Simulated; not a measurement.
Minus the highest occupied eigenvalue as an estimate of the ionisation energy, Sb to Sb19+. The LB94 potential has the -1/r tail that LDA and GGA lack but no energy functional. All-electron calculation, scalar-relativistic Kohn-Sham, LB94 model potential, spin-polarised, spherical densities, finite nucleus; open shells are filled with parallel spins first (spin-orbit coupling, left out, can overturn this in heavy ions); Fermi nuclear charge, rms radius 4.6802 fm. Program: a radial shooting solver on a logarithmic mesh with Libxc functionals.

species,configuration,HOMO,-e(HOMO) (eV),<r> (bohr),"IE, NIST (eV)",kind
Sb,[Kr] 4d10 5s2 5p3,5p up,9.080,2.82,8.608,exp.
Sb+,[Kr] 4d10 5s2 5p2,5p up,16.986,2.60,16.63,exp.
Sb2+,[Kr] 4d10 5s2 5p1,5p up,25.894,2.42,25.324,exp.
Sb3+,[Kr] 4d10 5s2,5s,46.565,1.97,43.80,exp.
Sb4+,[Kr] 4d10 5s1,5s up,58.525,1.90,55.0,semi-emp.
Sb5+,[Kr] 4d10,4d,100.05,1.01,99.51,exp.
Sb6+,[Kr] 4d9,4d down,120.62,0.979,117,theory
Sb7+,[Kr] 4d8,4d down,142.11,0.955,139,theory
Sb8+,[Kr] 4d7,4d down,164.49,0.932,162,theory
Sb9+,[Kr] 4d6,4d down,187.73,0.910,185,theory
Sb10+,[Kr] 4d5,4d up,214.73,0.893,214,theory
Sb11+,[Kr] 4d4,4d up,239.58,0.875,238,theory
Sb12+,[Kr] 4d3,4d up,265.17,0.857,265,theory
Sb13+,[Kr] 4d2,4d up,291.50,0.841,292,theory
Sb14+,[Kr] 4d1,4d up,318.57,0.824,317,theory
Sb15+,[Kr],4p,423.91,0.763,420,theory
Sb16+,[Ar] 3d10 4s2 4p5,4p down,453.68,0.753,447,theory
Sb17+,[Ar] 3d10 4s2 4p4,4p down,484.07,0.742,479,theory
Sb18+,[Ar] 3d10 4s2 4p3,4p up,517.55,0.737,510,theory
Sb19+,[Ar] 3d10 4s2 4p2,4p up,548.89,0.727,552,theory

Reference values: NIST Atomic Spectra Database (exp. = measured, semi-emp. = semi-empirical, theory = theoretical value adopted there). Open shells are spherical and high-spin; term and fine-structure splittings are not resolved. Spin-orbit splitting is averaged out at the scalar-relativistic level.

Time and hardware: 20 timed runs behind this took 0.16 to 3.6 s of wall time each (median 0.18 s), on one thread (processor not recorded).
